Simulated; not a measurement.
The gradient vanishes at this geometry of S3Zn3.

```xyz
6

Zn    -0.4778     0.0000     1.5211
S      1.6609     0.0000     1.1630
Zn     1.1197     1.2200    -0.9438
S     -2.3664     0.0000     0.4199
Zn     1.1197    -1.2200    -0.9438
S     -1.0560     0.0000    -1.2163
```
Charge 0, spin multiplicity 1.

Task: Is this stationary point a minimum or a saddle point for PBE0-D3(BJ)/def2-TZVP, restricted? Give the evidence from the Hessian.

Result: First-order saddle, 90i cm⁻¹. Modes (cm⁻¹): 90i, 71, 99, 118, 120, 168, 188, 237, 255, 348, 433, 474. The lowest imaginary mode moves mainly Zn3, Zn5, S2, S4. Stepping along it and relaxing lowers the energy by 21.7 kcal/mol: the atoms rearrange to a network that is planar, 7 bonds (3 S with 2 neighbours, 1 Zn with 1 neighbour, 1 Zn with 3 neighbours, 1 Zn with 4 neighbours), and the point group is then Cs (minimum). The finite-difference Hessian keeps the D3 coordination weights fixed. Another start of this set ends 59.9 kcal/mol lower than the final point (planar, 9 bonds (3 S with 2 neighbours, 3 Zn with 4 neighbours); D3h). The multiplicity was held at 1; other spin states were not compared, and one may lie lower.
